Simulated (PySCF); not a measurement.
Intended: C₂H₉GaN (SMILES [CH3][Ga+]([CH3])<-[NH3]), charge +1, singlet, at a GFN2-xTB geometry (such geometries of metal compounds can be far from the true shape), PySCF with TPSS/6-31G.

Input for PySCF:
```python
from pyscf import gto, scf, dft

mol = gto.M(
    atom='''
Ga    0.010034    0.270972    0.073893
C     1.554526    0.922601   -1.082311
H     2.476178    0.423557   -0.771769
H     1.679289    2.002743   -0.975845
H     1.346407    0.684819   -2.128965
C    -1.514367    0.351749    1.421835
H    -2.428701   -0.024527    0.955228
H    -1.675138    1.380744    1.751911
H    -1.266748   -0.267147    2.288162
N    -0.063564   -1.912210   -0.513597
H    -0.731688   -2.084318   -1.267713
H    -0.345335   -2.516535    0.261079
H     0.838680   -2.260093   -0.844746
''',
    basis='6-31g',
    charge=1,
    spin=0,
    verbose=4,
)

mf = dft.RKS(mol)
mf.xc = ',tpss'
mf.kernel()
```

It wrote (shortened):

```
cycle= 29 E= -1867.09316930158  delta_E= -69.6  |g|= 5.13  |ddm|= 36.8
  HOMO = 0.199343304080031  LUMO = 0.24725448550003  gap/eV = 1.30373
cycle= 30 E= -1784.33305027899  delta_E= 82.8  |g|= 13.7  |ddm|=   40
  HOMO = 0.200248150244758  LUMO = 0.210853075327163  gap/eV = 0.28857
cycle= 31 E= -1787.30598514256  delta_E= -2.97  |g|= 13.5  |ddm|= 7.48
  HOMO = 0.200705891871163  LUMO = 0.222833721605164  gap/eV = 0.60213
cycle= 32 E= -1782.97308508179  delta_E= 4.33  |g|= 14.3  |ddm|= 5.35
  HOMO = 0.18608651903601  LUMO = 0.204631553424243  gap/eV = 0.50464
cycle= 33 E= -1770.76166544821  delta_E= 12.2  |g|= 14.6  |ddm|= 13.7
  HOMO = 0.18504127137158  LUMO = 0.202562129026354  gap/eV = 0.47677
cycle= 34 E= -1769.64533636861  delta_E= 1.12  |g|= 14.6  |ddm|= 1.66
  HOMO = 0.128771181386665  LUMO = 0.141700230459871  gap/eV = 0.35182
cycle= 35 E= -1761.16635808461  delta_E= 8.48  |g|= 15.1  |ddm|= 14.9
  HOMO = 0.0722321067758243  LUMO = 0.181373685583743  gap/eV = 2.96989
cycle= 36 E= -1710.70214038923  delta_E= 50.5  |g|= 9.75  |ddm|= 33.1
  HOMO = 0.00370319567964117  LUMO = 0.10902127562627  gap/eV = 2.86585
cycle= 37 E= -1901.10872755779  delta_E= -190  |g|= 9.76  |ddm|= 36.3
  HOMO = -3.41039174444377  LUMO = -3.02174087221606  gap/eV = 10.57573
cycle= 38 E= -1865.34355072503  delta_E= 35.8  |g|= 4.83  |ddm|= 30.2
  HOMO = -0.00708770238534839  LUMO = 0.128908880186106  gap/eV = 3.70066
cycle= 39 E= -1899.60721389428  delta_E= -34.3  |g|= 10.8  |ddm|= 30.3
  HOMO = 0.0663351972977653  LUMO = 0.115000699523623  gap/eV = 1.32426
cycle= 40 E= -1903.91244772838  delta_E= -4.31  |g|= 9.33  |ddm|= 7.02
  HOMO = 0.0227553481641558  LUMO = 0.0471934077268554  gap/eV = 0.66499
cycle= 41 E= -1910.46112330776  delta_E= -6.55  |g|= 8.52  |ddm|= 17.4
  HOMO = -0.0301546336424275  LUMO = 0.0415986979371086  gap/eV = 1.95251
cycle= 42 E= -1905.52338358923  delta_E= 4.94  |g|= 8.58  |ddm|= 16.2
  HOMO = -0.0348640269374716  LUMO = -0.00714712218627866  gap/eV = 0.75422
cycle= 43 E= -1908.5467447414  delta_E= -3.02  |g|= 9.68  |ddm|=  3.1
  HOMO = -0.0382642064032721  LUMO = -0.013786064279417  gap/eV = 0.66608
cycle= 44 E= -1909.59543845033  delta_E= -1.05  |g|= 10.3  |ddm|= 0.976
  HOMO = -0.0460129685962358  LUMO = 0.0321525105739902  gap/eV = 2.12699
cycle= 45 E= -1901.7463949706  delta_E= 7.85  |g|= 9.41  |ddm|= 5.49
  HOMO = 0.0302059129062942  LUMO = 0.100830976172794  gap/eV = 1.92181
cycle= 46 E= -1886.70638841677  delta_E=   15  |g|= 13.8  |ddm|= 12.8
  HOMO = -2.04829912742883  LUMO = -1.76786625993818  gap/eV = 7.63097
cycle= 47 E= -1866.88110576627  delta_E= 19.8  |g|= 5.73  |ddm|= 28.3
  HOMO = 0.0322449242246696  LUMO = 0.0765662309655113  gap/eV = 1.20604
cycle= 48 E= -1891.93941045847  delta_E= -25.1  |g|= 10.8  |ddm|= 29.5
  HOMO = -0.0532194706699962  LUMO = 0.0252675161817648  gap/eV = 2.13574
cycle= 49 E= -1901.63350910718  delta_E= -9.69  |g|= 9.45  |ddm|= 12.4
  HOMO = 0.0432103449886387  LUMO = 0.0961349187699012  gap/eV = 1.44015
cycle= 50 E= -1905.74246977931  delta_E= -4.11  |g|= 9.49  |ddm|=   18
SCF not converged.
SCF energy = -1905.74246977931
```

Question: What went wrong, and how is it mended?

Answer: A comma was put ahead of the name, which keeps the correlation part alone. The run doesn't converge: `SCF not converged.`. Mend: 'tpss'.
```diff
 mf = dft.RKS(mol)
-mf.xc = ',tpss'
+mf.xc = 'tpss'
 mf.kernel()
```
The mended run converges to -2060.68025 Eh.
